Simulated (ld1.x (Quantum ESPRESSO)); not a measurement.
Debugging a pseudopotential input (U, ld1.x (Quantum ESPRESSO) 7.5)

Command:

```bash
ld1.x < U.in > U.out
```

Input:

```
&input
   title='U', zed=92., rel=1, dft='PBESOL', iswitch=3, xmin=-12.0,
   config='[Rn] 5f3 6d1 7s2 7p0',
   nld=4, rlderiv=3.60, eminld=-6.0, emaxld=5.0, deld=0.02
 /
 &inputp
   pseudotype=1, tm=.true., lloc=1,
   nlcc=.true., new_core_ps=.true., rcore=1.40,
   file_pseudopw='U.pp', file_wfcaegen='ae.wfc', file_wfcncgen='nc.wfc'
 /
4
6S  1  0   2.00   0.00  1.40  1.40  0.0
6D  3  2   1.00   0.00  3.30  3.30  0.0
5F  4  3   3.00   0.00  1.90  1.90  0.0
6P  2  1   6.00   0.00  2.15  2.15  0.0
 &test
   configts(1)='5f3 6s2 6p6 6d1 7s2 7p0'
 /
```

Output (end):

```
     Computing logarithmic derivative in   3.61279
     Message from routine run_pseudo:
     Warning: convergence not achieved

       Warning: n=3, l=1 expected 1 nodes, found 0
       Setting wfc to zero for this iteration
       (This warning will only be printed once per wavefunction)

     Computing logarithmic derivative in   3.61279
     Computing the partial wave expansion
     R is outside the sphere for l=    0 j= 0.00
       no projector for channel:   1
     R is outside the sphere for l=    2 j= 0.00
     R is outside the sphere for l=    3 j= 0.00

     ---------------------- Testing the pseudopotential ----------------------

     U
     scalar relativistic calculation

     atomic number is 92.00   valence charge is 14.00
     dft =PBESOL   lsd =0 sic =0 latt =0  beta=0.20 tr2=1.0E-14
     mesh =1691 r(mesh) =  99.80432 xmin =-12.00 dx = 0.01250

     n l     nl             e AE (Ry)        e PS (Ry)    De AE-PS (Ry)
     4 3     5F   1( 3.00)       -0.24716       -0.00000       -0.24716  !
     1 0     6S   1( 2.00)       -3.52171       -1.62236       -1.89935  !
     2 1     6P   1( 6.00)       -1.70935       -0.01129       -1.69805  !
     3 2     6D   1( 1.00)       -0.17254       -0.00000       -0.17254  !
     2 0     7S   1( 2.00)       -0.31357       -0.00000       -0.31357  !
     3 1     7P   1( 0.00)       -0.08269       -0.08269        0.00000

     eps = 1.1E-03  iter =201

     Etot =  -55944.466705 Ry,  -27972.233352 Ha, -761163.245914 eV
     Etotps =  -134.062286 Ry,     -67.031143 Ha,   -1824.010323 eV

     Ekin =      39.581972 Ry,      19.790986 Ha,     538.540162 eV
     Encl =    -188.627682 Ry,     -94.313841 Ha,   -2566.410351 eV
     Ehrt =      95.805388 Ry,      47.902694 Ha,    1303.498703 eV
     Ecxc =     -56.201563 Ry,     -28.100781 Ha,    -764.661219 eV
     (Ecc =     -37.421570 Ry,     -18.710785 Ha,    -509.146391 eV)
     Epseu=     -24.620401 Ry,     -12.310200 Ha,    -334.977618 eV

     ---------------------- End of pseudopotential test ----------------------
```

Problem. This input was made by a single change from one that runs to its end. What was changed?

Solution. The change: mesh start xmin=-12.0. A file is written, but the pseudo-atom does not reach self-consistency. Messages: Warning: convergence not achieved.

Timing: of two timed runs behind this (1 unconverged or failed), the shorter lasted 4.3 s of wall time and the longer 9.8 s, on one thread (processor not recorded).
